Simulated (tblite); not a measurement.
Start geometry of `CO[Si@H](S)CC(C)=S` from a force field or distance geometry (Å):
```
atom  x, y, z in Å
C1     2.778   -0.918   -0.094
O2     2.426    0.252   -0.752
Si3    0.954    0.917   -0.282
S4     0.928    1.314    1.821
C5    -0.521   -0.157   -0.688
C6    -1.712    0.186    0.160
C7    -2.968   -0.578   -0.037
S8    -1.601    1.245    1.157
H9     1.933   -1.609    0.064
H10    3.236   -0.677    0.883
H11    3.526   -1.439   -0.741
H12    0.767    2.248   -0.928
H13    1.217    2.661    2.025
H14   -0.821    0.037   -1.739
H15   -0.306   -1.238   -0.614
H16   -2.983   -0.963   -1.052
H17   -3.817    0.145    0.101
H18   -3.043   -1.421    0.703
```

**Question.** What comes out of this run: tblite 0.8.0, GFN2-xTB geometry optimisation, gas phase?

**Answer.** 
```
atom  x, y, z in Å
C1     3.1851   -0.8750   -0.1503
O2     1.8842   -0.6767   -0.6298
Si3    0.8253    0.4558   -0.1962
S4     0.6681    0.4373    1.9541
C5    -0.7832   -0.1362   -1.0431
C6    -1.9197    0.5828   -0.4456
C7    -2.7453   -0.1531    0.5506
S8    -2.2036    2.1522   -0.7897
H9     3.5244   -1.8496   -0.4994
H10    3.1991   -0.8506    0.9402
H11    3.8492   -0.0973   -0.5305
H12    1.1965    1.8103   -0.5830
H13   -0.2734    1.3611    2.0527
H14   -0.6814    0.1167   -2.0963
H15   -0.8907   -1.2158   -0.9440
H16   -3.2352   -1.0023    0.0721
H17   -3.5020    0.4957    0.9845
H18   -2.1063   -0.5487    1.3420
```

The energy falls by 2.405 eV over 168 L-BFGS steps, the largest force on an atom goes from 11.19 to 0.009 eV/Å, and the atoms move by 1.130 Å rms after alignment. The bond that changes most is C6=S8 (thiocarbonyl carbon to thiocarbonyl sulfur), which lengthens by 0.173 Å. Bonds longer at the end by more than 0.005 Å: 5 of 17; shorter: 11. Among the angles that change most is C1–O2–Si3, from 115.0° to 128.2°. Among the dihedrals that turn most is H10–C1–O2–Si3, from -82° to 48°. Rotational constants go from 1938, 870.2, 676.9 to 1949, 680.0, 610.2 MHz. The orientation of the end geometry is arbitrary; only internal coordinates are fixed.

The run took 1.9 s on Intel Xeon Platinum 8488C, one thread, shared host with 96 logical CPUs at a one-minute load of 24.

Its GFN2-xTB frequencies are all real (lowest 25 cm⁻¹). One conformer, not necessarily the lowest. 3 starts were optimised and ended at 0.00, 0.16 and 2.97 kcal/mol (GFN2-xTB); the lowest of these is shown.

All values are computed, not measured.
